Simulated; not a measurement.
Two isomers of C3H4BrF: A = `C/C(Br)=C\F`, B = `C/C(F)=C/Br`.

Isolated molecules relaxed with PBE0-D4/def2-TZVP; ΔE leaves out vibrations. CCSD(T)/CBS is the MP2 limit (def2-TZVPP, def2-QZVPP) plus CCSD(T) − MP2 in def2-TZVPP, frozen cores. Double bonds are as drawn, so ΔE can hold a change between cis and trans. DFT in def2-TZVPP. B3LYP here is the variant with VWN-RPA as its local correlation; programs differ in this. For Br outer-core shells are correlated without core-valence functions, which leaves a few kJ/mol of doubt a bond. Scalar relativity is left out up to krypton.

Task: Which isomer does CCSD(T)/CBS put lower? Give the gap. (Estimate.)

Result: Computed: B, by 8.0 kJ/mol.

Task: Give E(B) − E(A) in kJ/mol with PBE0-D4, r2SCAN-D4, HF/def2-TZVPP, B3LYP, CCSD/def2-TZVPP, B3LYP-D4, PBE-D4. (Estimate.)

Result: The calculation gave: PBE0-D4 -10.5, r2SCAN-D4 -11.5, HF/def2-TZVPP -13.3, B3LYP -11.3, CCSD/def2-TZVPP -9.2, B3LYP-D4 -9.8, PBE-D4 -9.5. None reverses the order clearly.

Largest T1 diagnostic: 0.010.

In def2-TZVPP, CCSD(T) changes the Hartree–Fock value by +4.9 kJ/mol (the triples alone add +0.8 kJ/mol) and MP2 changes it by +5.8 kJ/mol.

Wall times of runs on species here (9 atoms): PBE-D4/def2-TZVPP single point (2 runs), 2.3 to 2.4 s each; CCSD(T)/def2-TZVPP single point (2 runs), 2.7 to 3.1 min each. They ran on 4 threads of Arm Neoverse V1. The hosts were shared with other jobs. The program was a development build.
